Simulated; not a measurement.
## Which isomer of ClGaHNSi gives these data?

These gas-phase data were calculated for one isomer of ClGaHNSi at PBE0-D3(BJ)/pcseg-1 (harmonic, unscaled wavenumbers; equilibrium rotational constants with average atomic masses):

- rotational constants: 7.161, 1.316, 1.112 GHz
- all wavenumbers above 1500 cm⁻¹: 2076

Candidates:

(1) `[Si]=[N][GaH][Cl]`, a singlet
(2) `Cl[SiH]=[N][Ga]`, a singlet

**Question.** Assign the data to one candidate and say why.

**Answer.** Candidate (1). The band at 2076 cm⁻¹ lies where the Ga–H stretch is expected; (2) has no mode between 1700 and 2150 cm⁻¹.

The same quantities for all candidates:

```tsv
	rotational constants (GHz)	wavenumbers above 1500 cm⁻¹	E above the lowest, PBE0-D3(BJ)/pcseg-1 (kcal/mol)
(1)	7.161, 1.316, 1.112	2076	0.0
(2)	11.96, 0.835, 0.7805	2292	5.8
```

Each candidate is one conformer. Programs: an electronic-structure code.

Cost: 4 timed runs behind this (inputs of 5 atoms) took 51 s to 2.9 min of wall time each, on one thread of AMD EPYC (Zen 3). The hosts were shared, and the program was a development build.
